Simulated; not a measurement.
Reactions of C₃H₅NO (`CC(O)C#N`).

Computed with an electronic-structure code on PBE0-D4/def2-TZVP structures; ΔE is electronic, products minus reactants. CBS: MP2 limit from def2 TZ/QZ plus the TZ coupled-cluster correction, frozen cores. For Se outer-core shells are correlated without core-valence functions, which leaves a few kJ/mol of doubt a bond. Scalar relativity is left out up to krypton. Each species was taken in one conformer, which may not be the lowest.

Task: Order these by ΔE at CCSD(T)/CBS, lowest first. (Estimate.)
A. `CC(O)C#N` + `C[SeH]` → `C[Se]C#N` + ethanol
B. `CC(O)C#N` → `CC(N)=C=O`
C. `CC(O)C#N` → `NC1=C(O)C1`
D. `CC(O)C#N` → `CCOC#N`
E. `CC(O)C#N` → `NC1=COC1`
F. `CC(O)C#N` → `CC(=N)C=O`

Result: A (+12.1 kJ/mol), F (+29.0 kJ/mol), D (+58.5 kJ/mol), B (+73.7 kJ/mol), E (+163.6 kJ/mol), C (+221.1 kJ/mol).

Largest T1 diagnostic: 0.015, for `CC(N)=C=O`.

Wall times of runs on species here: PBE0-D4/def2-TZVP vibrational analysis (9 runs), 43 s to 3.5 min each. They ran on 2 threads of various AMD EPYC, Arm Neoverse and Intel Xeon processors (where recorded). Some shared hosts; development build.
